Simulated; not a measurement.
H$_{5}$O$_{2}$Si$_{2}$ (`O[SiH](O)[SiH2]`) radical. Charge 0, multiplicity 2.

Z-matrix (Å, degrees):
```
Si
O 1 1.646
Si 1 2.331 2 103.3
O 1 1.647 2 112.7 3 -124.4
H 1 1.484 2 111.5 3 120.7
H 2 0.959 1 117.5 3 -173.5
H 3 1.489 1 115.3 2 -45.8
H 3 1.489 1 114.8 2 -175.2
H 4 0.959 1 117.3 2 67.7
```

Q: List the harmonic frequencies (cm⁻¹, unscaled) at PBE0-D4/def2-TZVP. (An estimate is asked.)

A: The calculation gave: 76, 151, 205, 244, 291, 358, 417, 465, 511, 750, 787, 834, 875, 902, 932, 944, 2201, 2221, 2227, 3904, 3912.

Q: Is this a minimum?

A: Yes, all 21 modes are real.

Q: Give the ideal-gas thermochemistry at 298.15 K and 1 bar (rigid rotor, harmonic oscillator; point group C1, symmetry number 1).

A: Zero-point energy 138.8 kJ/mol; H(298) − E = 160.5 kJ/mol; entropy 351.1 J/(mol·K), of which translation 165.4, rotation 110.6, vibration 69.4, electronic 5.8; G(298) − E = 55.8 kJ/mol. Modes under 100 cm⁻¹ are hindered rotations or soft bends, so the harmonic entropy is rough.

Q: Rotational constants (cm⁻¹)?

A: 0.2125, 0.09874, 0.0752.

Wall times of runs on this molecule (9 atoms): PBE0-D4/def2-TZVP relaxation, 51 s; PBE0-D4/def2-TZVP vibrational analysis, 1.8 min. They ran on 4 threads (processor not recorded). The program was a development build.
